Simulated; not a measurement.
# Ligand exchange: Si(CH3)3Cl + NH3 → Si(CH3)3(NH2) + HCl

Species: Si(CH3)3Cl, singlet; NH3 `N`, singlet; Si(CH3)3(NH2), singlet; HCl (hydrogen chloride), singlet. The partners trade Cl for NH2: Si–Cl and H–NH2 bonds give way to Si–NH2 and H–Cl.

Shapes, held fixed at every level: PBE0-D4/def2-TZVP. Flexible molecules stand in one conformer, not always the lowest. Programs: an electronic-structure code. The zero-point and thermal change to 298 K, harmonic and unscaled (PBE0-D4/def2-TZVP), is -9.1 kJ/mol.

| level | kind | ΔH(298 K) (kJ/mol) | less CCSD(T)/CBS estimate |
| --- | --- | --- | --- |
| BHLYP-D4/def2-TZVPP | global hybrid | +55.9 | +0.7 |
| r2SCAN0-D4/def2-TZVPP | global hybrid | +58.0 | +2.8 |
| wB97M-V/def2-TZVPP | range-separated hybrid | +55.9 | +0.7 |
| CCSD(T)/def2-SVP | coupled cluster or CI | +52.8 | -2.4 |
| CCSD/def2-SVP | coupled cluster or CI | +52.8 | -2.4 |
| CCSD/def2-TZVPP | coupled cluster or CI | +51.0 | -4.2 |
| CCSD(T)/CBS estimate | coupled cluster or CI | +55.2 | 0.0 |

The highest level, CCSD(T)/CBS estimate, gives ΔH(298 K) = +55.2 kJ/mol; the levels span +51.0 to +58.0. The column of differences is taken from that level and isn't an error. No measured value is set beside it here. The CBS estimate extrapolates MP2 from def2-TZVPP and def2-QZVPP and adds CCSD(T) − MP2 in the triple-zeta set, cores frozen.

Cost: 24 of the runs behind this (inputs of 2 to 16 atoms) needed 0.1 s to 16 min of wall time each (median 3.2 s), on 2 to 8 threads of various AMD EPYC and Arm Neoverse processors (where recorded). Some hosts were shared with other jobs. The program was a development build.
